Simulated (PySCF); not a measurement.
PySCF was given this input:
```python
from pyscf import gto, scf, dft

mol = gto.Mole()
mol.atom = '''
    Sb   -0.000000    0.000000   -0.000000
    Cl    1.969498   -0.363960   -1.232708
    Cl    1.008436   -1.019389    1.912155
    Cl   -1.008436    1.019389   -1.912155
    Cl   -1.692244   -1.633030    0.021874
    Cl   -0.277254    1.996990    1.210834
'''
mol.basis = 'def2-svp'
mol.ecp = {'Sb': 'def2-svp'}
mol.charge = 0
mol.spin = 0
mol.verbose = 4
mol.build()

mf = dft.UKS(mol)
mf.xc = 'tpss'
mf = mf.density_fit(auxbasis='def2-universal-jkfit')
mf.kernel()
```

**Question.** Estimate the nuclear repulsion energy that DF-TPSS/def2-SVP in PySCF returns for this input.

**Answer.** 855.3547 Eh

**Question.** What is the computed HOMO-LUMO gap (DF-TPSS/def2-SVP)?

**Answer.** 2.22 eV

**Question.** Predict the dipole moment from DF-TPSS/def2-SVP.

**Answer.** 0.00 D

**Question.** Estimate the HOMO energy that DF-TPSS/def2-SVP returns for this input.

**Answer.** -7.82 eV

**Question.** Give the total energy at the level DF-TPSS/def2-SVP.

**Answer.** -2540.6457 Eh

**Question.** What is the computed number of basis functions (DF-TPSS/def2-SVP)?

**Answer.** 116
